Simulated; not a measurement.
Geometry optimisation, DFT PBE-D3(BJ), scalar-relativistic, plane waves, PAW.

Input file:

```yaml
crystal:
  lattice:
    - [7.53, 0.0, 0.0]
    - [-3.765, 6.521171, 0.0]
    - [0.0, 0.0, 13.0]
  atoms:
    - { symbol: B, position: [0.0, 0.0, 0.0769231] }
    - { symbol: "N", position: [0.2222222, 0.1111111, 0.0769231] }
    - { symbol: B, position: [0.0, 0.3333333, 0.0769231] }
    - { symbol: "N", position: [0.2222222, 0.4444444, 0.0769231] }
    - { symbol: B, position: [0.0, 0.6666667, 0.0769231] }
    - { symbol: "N", position: [0.2222222, 0.7777778, 0.0769231] }
    - { symbol: B, position: [0.3333333, 0.0, 0.0769231] }
    - { symbol: "N", position: [0.5555556, 0.1111111, 0.0769231] }
    - { symbol: B, position: [0.3333333, 0.3333333, 0.0769231] }
    - { symbol: "N", position: [0.5555556, 0.4444444, 0.0769231] }
    - { symbol: B, position: [0.3333333, 0.6666667, 0.0769231] }
    - { symbol: "N", position: [0.5555556, 0.7777778, 0.0769231] }
    - { symbol: B, position: [0.6666667, 0.0, 0.0769231] }
    - { symbol: "N", position: [0.8888889, 0.1111111, 0.0769231] }
    - { symbol: B, position: [0.6666667, 0.3333333, 0.0769231] }
    - { symbol: "N", position: [0.8888889, 0.4444444, 0.0769231] }
    - { symbol: B, position: [0.6666667, 0.6666667, 0.0769231] }
    - { symbol: "N", position: [0.8888889, 0.7777778, 0.0769231] }
    - { symbol: S, position: [0.0353269, 0.3094988, 0.2215385], spin: 1.0 }
    - { symbol: H, position: [0.1016429, 0.4474763, 0.2984615] }
magnetization:
  spin_polarized: true
basis:
  ecutwfc: 420.0
kpoints:
  mp_grid: { grid: [2, 2, 1] }
hamiltonian:
  xc: pbe
  dispersion: d3bj
scf:
  occupations: { method: gaussian, width: 0.02 }
  lower_state_search: "off"
relax:
  f_tol: 0.03
  max_steps: 60
  adjacent_minimum: "off"
```

Command:

```bash
$ dft run input.yaml --threads 2 --pin off --max-ram 5120MiB --backend cpu --events-out ev --progress --plain --runs-dir out
```

Q: Where does it end, and by what steps?

A: The run converged. Limits of this set-up: slab without dipole correction, a typed lattice constant that wasn't relaxed here. After 11 steps the energy has fallen by 2.093 eV; S19 moved furthest, 1.33 Å. Parted: B3–S19 (1.92 → 3.13 Å).

```json
{"step": "0", "energy less start (eV)": "0.0000", "largest force component (eV/Å)": "5.664", "accepted": "yes"}
{"step": "1", "energy less start (eV)": "-1.2299", "largest force component (eV/Å)": "2.978", "accepted": "yes"}
{"step": "2", "energy less start (eV)": "-1.6235", "largest force component (eV/Å)": "1.407", "accepted": "yes"}
{"step": "3", "energy less start (eV)": "-1.7419", "largest force component (eV/Å)": "0.937", "accepted": "yes"}
{"step": "4", "energy less start (eV)": "-1.8480", "largest force component (eV/Å)": "0.655", "accepted": "yes"}
{"step": "5", "energy less start (eV)": "-1.9808", "largest force component (eV/Å)": "0.435", "accepted": "yes"}
{"step": "6", "energy less start (eV)": "-2.0446", "largest force component (eV/Å)": "0.410", "accepted": "yes"}
{"step": "7", "energy less start (eV)": "-2.0779", "largest force component (eV/Å)": "0.173", "accepted": "yes"}
{"step": "8", "energy less start (eV)": "-2.0892", "largest force component (eV/Å)": "0.050", "accepted": "yes"}
{"step": "9", "energy less start (eV)": "-2.0914", "largest force component (eV/Å)": "0.066", "accepted": "yes"}
{"step": "10", "energy less start (eV)": "-2.0930", "largest force component (eV/Å)": "0.036", "accepted": "yes"}
{"step": "11", "energy less start (eV)": "-2.0931", "largest force component (eV/Å)": "0.017", "accepted": "yes"}
```

```xyz
20
Lattice="7.5300 0.0000 0.0000 -3.7650 6.5212 0.0000 0.0000 0.0000 13.0000" Properties=species:S:1:pos:R:3
B -0.069 -0.081 0.952
N 1.187 0.644 0.956
B -1.331 2.088 0.970
N -0.068 2.818 0.978
B -2.579 4.266 0.953
N -1.323 4.991 0.960
B 2.443 -0.079 0.956
N 3.697 0.644 0.952
B 1.196 2.090 0.967
N 2.443 2.817 0.943
B -0.067 4.275 0.959
N 1.187 4.992 0.946
B 4.952 -0.080 0.947
N 6.207 0.643 0.942
B 3.697 2.093 0.948
N 4.951 2.817 0.946
B 2.443 4.266 0.950
N 3.697 4.991 0.951
S -0.110 2.546 3.819
H -0.487 3.846 3.766
```

Whether the end is a true minimum wasn't checked by a vibrational analysis.

Time of the run: 80 s on 2 threads of Intel(R) Xeon(R) 6975P-C (Granite Rapids), with other jobs on the host, peak memory 1.1 GiB.
